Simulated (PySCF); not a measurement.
## A survey of $^{29}$Si NMR shifts

Level of theory: PBE0/pcSseg-1 with gauge-including orbitals, geometry from GFN2-xTB, in PySCF (in vacuum, a single conformation, averaged over atoms made equivalent by symmetry, fast rotation or ring inversion, relativity neglected).

Shieldings were converted by a linear fit to measured shifts: $^{29}$Si (scatter 8.9 ppm rms, 25.8 ppm with the 6 outliers that the fit left out vs TMS, solution or neat liquid). A few per cent of atoms miss by over 2 rms, more outside the fitted compound classes.

Question: Give the $^{29}$Si shifts of `N#CC([SiH3])([SiH3])[SiH3]`, `O[SiH]1C=C[SiH2]C=C1`, `C=C[Si@@H](OC)[SiH2]Cl`, `N[SiH2]P([SiH3])[SiH3]`.

Answer: 
```csv
compound,environment,δ (ppm)
N#CC([SiH3])([SiH3])[SiH3],"silicon bonded to C, 3 H (×3)",-55.2
[OH:1][SiH:2]1[CH:3]=[CH:4][SiH2:5][CH:6]=[CH:7]1,"Si2: silicon bonded to 2 C, O, H, in a 6-membered ring",-43.6
[OH:1][SiH:2]1[CH:3]=[CH:4][SiH2:5][CH:6]=[CH:7]1,"Si5: silicon bonded to 2 C, 2 H, in a 6-membered ring",-70.7
[CH2:1]=[CH:2][Si@@H:3]([O:4][CH3:5])[SiH2:6][Cl:7],"Si3: silicon bonded to C, O, Si, H",-24.9
[CH2:1]=[CH:2][Si@@H:3]([O:4][CH3:5])[SiH2:6][Cl:7],"Si6: silicon bonded to Cl, Si, 2 H",-39.2
[NH2:1][SiH2:2][P:3]([SiH3:4])[SiH3:5],"Si2: silicon bonded to N, P, 2 H",-30.6
[NH2:1][SiH2:2][P:3]([SiH3:4])[SiH3:5],"Si4/5: silicon bonded to P, 3 H (×2)",-73.4
```

Cost: 4 timed runs behind this (PBE0/pcSseg-1 NMR shielding; inputs of 15 to 16 atoms) needed 19 to 50 s of wall time each, on one thread of various Arm Neoverse and Intel Xeon processors (where recorded). Some hosts were shared with other jobs, which can slow a run.
